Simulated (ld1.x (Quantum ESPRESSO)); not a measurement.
**Pa, RRKJ: configuration errors across variants**

- Element: protactinium (Pa)
- Generator: ld1.x (Quantum ESPRESSO) 7.5
- Type: norm-conserving RRKJ (Kleinman–Bylander form)
- Functional: PBE
- Relativity: scalar-relativistic
- Frozen core: [Xe] 4f14 5d10 6s2
- Valence charge: 11
- Reference configuration: 5f3 6p6 6d0 7s2 7p0
- Partial waves: 6p (bound): rc 3.20 bohr; 6d (bound, empty): rc 3.20 bohr; 5f (bound): rc 1.30 bohr; 7s (bound): rc 3.20 bohr
- Local potential: the s channel
- Core correction: a·sin(br)/r model core inside 1.25 bohr
- rho0: 0.01

All-electron excitation energies from the reference (eV): (1) 5f2 6p6 6d1 7s2 7p0 -0.798; (2) 5f2 6p6 6d1 7s1 7p0 5.790; (3) 5f2 6p6 6d1 7s0 7p0 17.615; (4) 5f2 6p6 6d1 7s0 7p2 5.555; (5) 5f2 6p6 6d1 7s1 7p1 2.293; (6) 5f2 6p5 6d1 7s2 7p0 25.868; (7) 5f3 6p6 6d1 7s0 7p0 7.877.

Tests that are not counted but printed errors over 1 eV. “type TM; local potential all-electron potential smoothed inside 2.45 bohr (lloc = -1); rho0 0”: 5f2 6p5 6d1 7s2 7p0 (solver errors, printed error +2.4 eV).

3 further variants failed, have other tests or another functional or relativity, and are left out.

A true bound ghost makes a file unfit for plane-wave use even where its test errors are small: the radial tests pick states by their node count and pass the ghost by. Where a test does run into it, the solver fails or the error is huge.

Errors AE − PS in meV (a dash: test not solved or not reliable):

| change | (1) | (2) | (3) | (4) | (5) | (6) | (7) | bound ghosts |
| --- | --- | --- | --- | --- | --- | --- | --- | --- |
| base | -133 | -91 | -76 | -685 | -354 | -634 | -39 | none |
| type TM; local potential all-electron potential smoothed inside 2.45 bohr (lloc = -1); rho0 0 | -2.1 | +47 | +97 | +289 | +136 | – | -36 | s |
| wave 7s (bound): rc 3.20 bohr becomes 7s (bound): rc 3.00 bohr | -109 | -76 | -96 | -634 | -316 | -422 | -31 | none |
| wave 5f (bound): rc 1.30 bohr becomes 5f (bound): rc 1.20 bohr | -135 | -93 | -78 | -687 | -356 | -636 | -39 | none |
| wave 6d (bound): rc 3.20 bohr becomes 6d (bound): rc 2.24 bohr | -138 | -96 | -81 | -689 | -358 | -643 | -40 | none |

Question: Give the same row for: wave 6p (bound): rc 3.20 bohr becomes 6p (bound): rc 3.06 bohr.

Answer: -135, -92, -78, -691, -357, -621, -39; bound ghosts: none.

Timing: 6 timed runs behind this took 2.8 to 3.5 s of wall time each (median 2.8 s), on one thread (processor not recorded).
